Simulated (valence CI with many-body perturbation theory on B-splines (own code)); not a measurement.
## Fr54+: electric-dipole lines

Method: relativistic CI+MBPT: five valence electrons over a frozen Dirac-Fock core [Ar] 3d10, a basis of 11 s, 11 p, 10 d, 8 f, 5 g, 2 h functions for each j, with the one-electron correlation potential Σ1 (screened to all orders), the two-electron term Σ2, the three-electron term Σ3, Breit, model QED; selected single and double excitations, second order for the rest, scaled by the run's own slope (own B-spline code, finite nucleus).

No measured spectrum was set against this ion. As an estimate, large intervals hold to a few tenths of a per cent, small ones and those within an open d or f shell to about a per cent. Among the levels kept, up to 2100 cm⁻¹ of a level comes from second order outside the variational space, and about a tenth of that is noise between levels of different J, which matters for small intervals.

Lines 101 to 150 of 585 in falling wavelength, among levels below 895.81 eV, chosen from the strongest by gf and those to the six lowest levels. Wavelengths and rates use the calculated energies. Electric multipoles are in the length gauge with retardation, E1 and E2 with the static RPA response of the core. Weak lines are less certain than strong ones. Lines between different terms over intervals too small for the method are left out, as are lines whose strength nearly cancels. The highest levels of a list are the least certain.

Levels are named by their leading jj configuration (3d3/2^4 stands for four electrons in 3d with j = 3/2), which in mixed levels can hold well under half, so a name can repeat and another be missing. Letters in brackets count levels of one name in rising energy.

| λ vac (nm) | Upper | Lower | A (s⁻¹) | log gf | Branch % |
| --- | --- | --- | --- | --- | --- |
| 7.988 | (4s 4p1/2^2 4p3/2^2) J=3/2 | (4s^2 4p1/2 4p3/2^2) J=3/2 | 2.01e+10 | -1.11 | 1.1 |
| 7.836 | (4s 4p1/2^2 4p3/2 4d5/2) J=7/2 [b] | (4s^2 4p1/2 4p3/2 4d5/2) J=7/2 [a] | 1.87e+10 | -0.86 | 1.1 |
| 7.787 | (4s 4p1/2 4p3/2^2 4d3/2) J=3/2 [f] | (4s^2 4p3/2^2 4d3/2) J=5/2 | 3.54e+10 | -0.89 | 0.5 |
| 7.009 | (4s 4p1/2^2 4d3/2^2) J=3/2 | (4s 4p1/2^2 4p3/2 4d3/2) J=5/2 [b] | 3.38e+10 | -1.00 | 26.3 |
| 6.682 | (4s^2 4p1/2 4p3/2 4d3/2) J=3/2 [a] | (4s^2 4p1/2 4p3/2^2) J=1/2 | 7.15e+09 | -1.72 | 3.2 |
| 6.679 | (4s^2 4p1/2 4p3/2 4d3/2) J=1/2 [a] | (4s^2 4p1/2 4p3/2^2) J=1/2 | 6.48e+09 | -2.06 | 27.5 |
| 6.414 | (4s^2 4p1/2 4p3/2 4d3/2) J=5/2 [a] | (4s^2 4p1/2 4p3/2^2) J=5/2 | 1.79e+10 | -1.18 | 79.5 |
| 6.382 | (4s^2 4p1/2 4p3/2 4d3/2) J=3/2 [a] | (4s^2 4p1/2 4p3/2^2) J=5/2 | 2.01e+10 | -1.31 | 9.1 |
| 6.231 | (4s 4p1/2^2 4p3/2 4d3/2) J=3/2 [a] | (4s 4p1/2^2 4p3/2^2) J=5/2 | 4.17e+10 | -1.01 | 28.7 |
| 6.188 | (4s^2 4p1/2 4p3/2 4d3/2) J=7/2 | (4s^2 4p1/2 4p3/2^2) J=5/2 | 3.34e+09 | -1.81 | 99.9 |
| 6.167 | (4s^2 4p1/2 4p3/2 4d3/2) J=3/2 [a] | (4s^2 4p1/2 4p3/2^2) J=3/2 | 1.17e+10 | -1.57 | 5.3 |
| 6.164 | (4s^2 4p1/2 4p3/2 4d3/2) J=1/2 [a] | (4s^2 4p1/2 4p3/2^2) J=3/2 | 1.40e+10 | -1.80 | 59.5 |
| 6.158 | (4s^2 4p1/2^2 4d3/2) J=3/2 | (4s^2 4p1/2^2 4p3/2) J=3/2 | 3.47e+10 | -1.10 | 100.0 |
| 6.098 | (4s 4p1/2^2 4d3/2 4d5/2) J=7/2 [b] | (4s 4p1/2^2 4p3/2 4d5/2) J=7/2 [a] | 3.03e+10 | -0.87 | 7.3 |
| 6.053 | (4s^2 4p1/2 4d3/2 4d5/2) J=9/2 | (4s^2 4p1/2 4p3/2 4d5/2) J=9/2 | 3.39e+10 | -0.73 | 16.2 |
| 5.903 | (4s 4p1/2^2 4d3/2^2) J=5/2 | (4s 4p1/2^2 4p3/2 4d3/2) J=5/2 [a] | 3.00e+10 | -1.03 | 22.1 |
| 5.900 | (4s 4p1/2^2 4d3/2 4d5/2) J=7/2 [a] | (4s 4p1/2^2 4p3/2 4d5/2) J=9/2 | 2.41e+10 | -1.00 | 6.2 |
| 5.839 | (4s^2 4p1/2 4d3/2 4f5/2) J=9/2 | (4s^2 4p1/2 4d3/2 4d5/2) J=9/2 | 2.87e+10 | -0.83 | 58.6 |
| 5.833 | (4s^2 4p1/2 4p3/2 4d3/2) J=3/2 [b] | (4s^2 4p1/2 4p3/2^2) J=1/2 | 3.87e+09 | -2.10 | 0.1 |
| 5.802 | (4s^2 4p1/2 4p3/2 4d3/2) J=1/2 [b] | (4s^2 4p1/2 4p3/2^2) J=1/2 | 1.04e+09 | -2.98 | 0.0 |
| 5.742 | (4s 4p1/2^2 4d3/2 4d5/2) J=9/2 | (4s 4p1/2^2 4p3/2 4d5/2) J=9/2 | 5.44e+10 | -0.57 | 22.6 |
| 5.663 | (4s^2 4p1/2 4p3/2 4d3/2) J=5/2 [b] | (4s^2 4p1/2 4p3/2^2) J=5/2 | 4.87e+09 | -1.85 | 0.1 |
| 5.603 | (4s^2 4p1/2 4p3/2 4d3/2) J=3/2 [b] | (4s^2 4p1/2 4p3/2^2) J=5/2 | 3.96e+09 | -2.13 | 0.1 |
| 5.586 | (4s^2 4p1/2^2 4f5/2) J=5/2 | (4s^2 4p1/2^2 4d5/2) J=5/2 | 1.47e+10 | -1.38 | 3.7 |
| 5.493 | (4s^2 4p1/2 4p3/2 4d3/2) J=5/2 [b] | (4s^2 4p1/2 4p3/2^2) J=3/2 | 1.44e+08 | -3.41 | 0.0 |
| 5.460 | (4s^2 4p1/2 4p3/2 4f7/2) J=5/2 [a] | (4s^2 4p1/2 4p3/2 4d5/2) J=5/2 [b] | 3.49e+10 | -1.03 | 8.5 |
| 5.443 | (4s^2 4p1/2 4p3/2 4f7/2) J=7/2 [b] | (4s^2 4p1/2 4p3/2 4d5/2) J=7/2 [b] | 3.81e+10 | -0.87 | 10.0 |
| 5.436 | (4s^2 4p1/2 4p3/2 4d3/2) J=3/2 [b] | (4s^2 4p1/2 4p3/2^2) J=3/2 | 1.03e+09 | -2.74 | 0.0 |
| 5.410 | (4s^2 4p1/2 4p3/2 4d3/2) J=1/2 [b] | (4s^2 4p1/2 4p3/2^2) J=3/2 | 2.73e+10 | -1.62 | 0.6 |
| 5.396 | (4s 4p1/2^2 4p3/2 4f7/2) J=3/2 | (4s 4p1/2^2 4p3/2 4d5/2) J=1/2 | 9.94e+10 | -0.76 | 20.7 |
| 5.364 | (4s 4p1/2^2 4p3/2 4f7/2) J=7/2 [a] | (4s 4p1/2^2 4p3/2 4d5/2) J=7/2 [a] | 5.50e+10 | -0.72 | 12.7 |
| 5.339 | (4s^2 4p1/2 4p3/2 4f7/2) J=5/2 [b] | (4s^2 4p1/2 4p3/2 4d5/2) J=3/2 [b] | 6.96e+10 | -0.75 | 13.2 |
| 5.210 | (4s 4p1/2^2 4p3/2 4f7/2) J=5/2 [a] | (4s 4p1/2^2 4p3/2 4d5/2) J=3/2 [a] | 1.34e+11 | -0.49 | 15.8 |
| 5.209 | (4s 4p1/2^2 4p3/2 4f7/2) J=7/2 [a] | (4s 4p1/2^2 4p3/2 4d5/2) J=5/2 [a] | 1.41e+11 | -0.34 | 32.7 |
| 5.191 | (4s^2 4p1/2^2 4f7/2) J=7/2 | (4s^2 4p1/2^2 4d5/2) J=5/2 | 2.80e+11 | -0.04 | 99.9 |
| 5.176 | (4s 4p1/2^2 4p3/2 4f7/2) J=7/2 [b] | (4s 4p1/2^2 4p3/2 4d5/2) J=7/2 [b] | 8.19e+10 | -0.58 | 6.2 |
| 5.168 | (4s^2 4p1/2 4p3/2 4d5/2) J=3/2 [a] | (4s^2 4p1/2 4p3/2^2) J=1/2 | 3.31e+09 | -2.28 | 0.9 |
| 5.151 | (4s^2 4p1/2 4p3/2 4d5/2) J=7/2 [a] | (4s^2 4p1/2 4p3/2^2) J=5/2 | 1.51e+09 | -2.32 | 96.2 |
| 5.138 | (4s 4p1/2^2 4p3/2 4f7/2) J=9/2 [b] | (4s 4p1/2^2 4p3/2 4d5/2) J=7/2 [b] | 1.15e+11 | -0.34 | 7.7 |
| 5.131 | (4s 4p1/2^2 4d3/2 4d5/2) J=7/2 [b] | (4s 4p1/2^2 4p3/2 4d3/2) J=5/2 [b] | 1.17e+11 | -0.43 | 27.9 |
| 5.116 | (4s^2 4p1/2 4p3/2 4f7/2) J=7/2 [b] | (4s^2 4p1/2 4p3/2 4d5/2) J=5/2 [a] | 2.33e+11 | -0.14 | 60.9 |
| 5.114 | (4s 4p1/2^2 4p3/2 4d5/2) J=3/2 [a] | (4s 4p1/2^2 4p3/2^2) J=3/2 | 1.66e+11 | -0.59 | 30.3 |
| 5.101 | (4s^2 4p1/2 4p3/2 4f7/2) J=5/2 [a] | (4s^2 4p1/2 4p3/2 4d5/2) J=3/2 [a] | 3.01e+11 | -0.15 | 73.0 |
| 5.093 | (4s 4p1/2^2 4p3/2 4f7/2) J=3/2 | (4s 4p1/2^2 4p3/2 4d5/2) J=3/2 [a] | 2.04e+11 | -0.50 | 42.5 |
| 5.092 | (4s^2 4p1/2 4p3/2 4f7/2) J=7/2 [a] | (4s^2 4p1/2 4p3/2 4d5/2) J=7/2 [a] | 6.84e+10 | -0.67 | 10.7 |
| 5.078 | (4s 4p1/2^2 4d3/2 4d5/2) J=5/2 [b] | (4s 4p1/2^2 4p3/2 4d3/2) J=5/2 [b] | 8.74e+10 | -0.69 | 15.6 |
| 5.050 | (4s 4p1/2^2 4p3/2 4f7/2) J=5/2 [a] | (4s 4p1/2^2 4p3/2 4d5/2) J=5/2 [a] | 1.34e+11 | -0.51 | 15.9 |
| 5.050 | (4s 4p1/2^2 4d3/2 4d5/2) J=3/2 [b] | (4s 4p1/2^2 4p3/2 4d3/2) J=1/2 [b] | 6.78e+10 | -0.98 | 13.3 |
| 5.037 | (4s 4p1/2^2 4d5/2^2) J=5/2 | (4s 4p1/2^2 4p3/2 4d5/2) J=3/2 [b] | 4.00e+11 | -0.04 | 28.6 |
| 5.035 | (4s^2 4p1/2 4p3/2 4f7/2) J=9/2 [b] | (4s^2 4p1/2 4p3/2 4d5/2) J=9/2 | 1.59e+11 | -0.22 | 33.9 |

(1) How does gf follow from A for the line at 6.098 nm?

Results:

(1) gf = 1.4992 × (2J+1)_upper × A / σ², with σ = 1639910 cm⁻¹ and 2J+1 = 8: gf = 0.135.

Cost: the run behind this took 3.7 min of wall time on one thread of Intel Xeon 6975P-C (Granite Rapids). The host was shared, so the time is rough.
